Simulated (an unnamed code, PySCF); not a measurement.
Al(H)(Me)2(PH3) (C₂H₁₀AlP), SMILES P.[CH3][AlH][CH3] (of its parts, which are bonded in the computed structure), neutral, multiplicity 1. Atoms are numbered in the order given.

```xyz
14

Al    -0.5581    -0.1908     0.7746
H     -1.6299    -1.3823     0.7902
C      1.1609    -0.4716     1.7166
H      1.5750    -1.4848     1.5732
H      1.0177    -0.3456     2.8057
H      1.9369     0.2551     1.4179
C     -1.2218     1.6558     0.5081
H     -1.6532     2.0398     1.4509
H     -2.0212     1.7254    -0.2500
H     -0.4223     2.3612     0.2207
P      0.2508    -0.6613    -1.6492
H      0.8099    -1.9293    -1.9548
H      1.2661     0.1475    -2.2249
H     -0.6857    -0.5919    -2.7131
```

Geometry optimised at B3LYP-D3(BJ)/def2-SVP.

Two levels are set side by side: PBE-D3(BJ)/def2-SVP (unnamed code) and B3LYP-D3(BJ)/def2-SVP (unnamed code). Each level has its own optimised geometry; the coordinates shown are those of the second. Frequencies come from the Hessian of PySCF at each geometry. Differences are taken from unrounded values.

```json
[
 {"quantity": "mean bond length (Å)", "B3LYP-D3(BJ)": "1.465"},
 {"quantity": "bond Al1–C3 (Å)", "B3LYP-D3(BJ)": "1.980"},
 {"quantity": "bond Al1–C7 (Å)", "B3LYP-D3(BJ)": "1.980"},
 {"quantity": "bond Al1–P11 (Å)", "B3LYP-D3(BJ)": "2.598"},
 {"quantity": "bond Al1–H2 (Å)", "B3LYP-D3(BJ)": "1.603"},
 {"quantity": "bond C3–H4 (Å)", "B3LYP-D3(BJ)": "1.104"},
 {"quantity": "bond C3–H5 (Å)", "B3LYP-D3(BJ)": "1.106"},
 {"quantity": "bond C3–H6 (Å)", "B3LYP-D3(BJ)": "1.104"},
 {"quantity": "bond C7–H8 (Å)", "B3LYP-D3(BJ)": "1.106"},
 {"quantity": "bond C7–H9 (Å)", "B3LYP-D3(BJ)": "1.104"},
 {"quantity": "bond C7–H10 (Å)", "B3LYP-D3(BJ)": "1.104"},
 {"quantity": "bond P11–H12 (Å)", "B3LYP-D3(BJ)": "1.419"},
 {"quantity": "bond P11–H13 (Å)", "B3LYP-D3(BJ)": "1.420"},
 {"quantity": "bond P11–H14 (Å)", "B3LYP-D3(BJ)": "1.419"},
 {"quantity": "highest harmonic wavenumber (cm⁻¹)", "B3LYP-D3(BJ)": "3092"},
 {"quantity": "mean harmonic wavenumber (cm⁻¹)", "B3LYP-D3(BJ)": "1265"},
 {"quantity": "zero-point energy (kcal/mol)", "B3LYP-D3(BJ)": "65.08"}
]
```

Q: What does PBE-D3(BJ) give, and how far is it from B3LYP-D3(BJ)? (The exact figures need the calculation; the answer reports its results.)

A: 
```tsv
quantity	PBE-D3(BJ)	PBE-D3(BJ) minus B3LYP-D3(BJ)
mean bond length (Å)	1.471	0.006
bond Al1–C3 (Å)	1.988	0.008
bond Al1–C7 (Å)	1.988	0.008
bond Al1–P11 (Å)	2.568	-0.030
bond Al1–H2 (Å)	1.620	0.018
bond C3–H4 (Å)	1.111	0.007
bond C3–H5 (Å)	1.113	0.007
bond C3–H6 (Å)	1.111	0.007
bond C7–H8 (Å)	1.113	0.007
bond C7–H9 (Å)	1.111	0.007
bond C7–H10 (Å)	1.111	0.007
bond P11–H12 (Å)	1.431	0.012
bond P11–H13 (Å)	1.432	0.012
bond P11–H14 (Å)	1.431	0.012
highest harmonic wavenumber (cm⁻¹)	3054	-38
mean harmonic wavenumber (cm⁻¹)	1233	-32
zero-point energy (kcal/mol)	63.45	-1.63
```

GGA bonds tend to be longer and softer than those of functionals with exact exchange. Differences between two approximate levels are no errors against the true value.
